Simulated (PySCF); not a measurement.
**Ionisation energy of Rn³⁺ by level of theory**

Rn³⁺ [Xe] 4f14 5d10 6s2 6p3 [6p1/2^2 6p3/2^1, M_J = 3/2] → Rn⁴⁺ [Xe] 4f14 5d10 6s2 6p2 [6p1/2^2, M_J = 0], as a difference of total energies. Calculation: PySCF 2.14, in x2c-TZVPall-2c; the two-component X2C-1e Hamiltonian. Correlated levels: [Kr] 4d10 4f14 frozen; the 24 highest virtual spinors dropped. "Screened" scales the spin-orbit matrix elements by Boettger's factors to mimic the two-electron term; Breit and QED terms are absent.

```csv
method,ionisation energy (eV)
GHF (spin-free),40.288
GMP2 (spin-free),40.828
GHF (screened spin-orbit),37.466
GMP2 (screened spin-orbit),38.016
```

Question: How much does correlation contribute at GMP2 (screened spin-orbit)?

Answer: 38.016 − (37.466) = 0.550 eV, measured against GHF (screened spin-orbit).

The spin-free rows relax to the high-spin LS determinant and lack the spin-orbit shift.

Errors of the correlated levels include the incompleteness of this basis and the frozen core.

The labels give the starting determinants; with spin-orbit coupling the two ends relaxed to ⟨J²⟩ = 3.76, ⟨L²⟩ = 1.71, ⟨S²⟩ = 2.40 and ⟨J²⟩ = 0.00, ⟨L²⟩ = 1.53, ⟨S²⟩ = 1.53.

For comparison: 36.9 ± 1.7 eV (theoretical estimate listed by NIST; NIST Atomic Spectra Database, ionization energies).
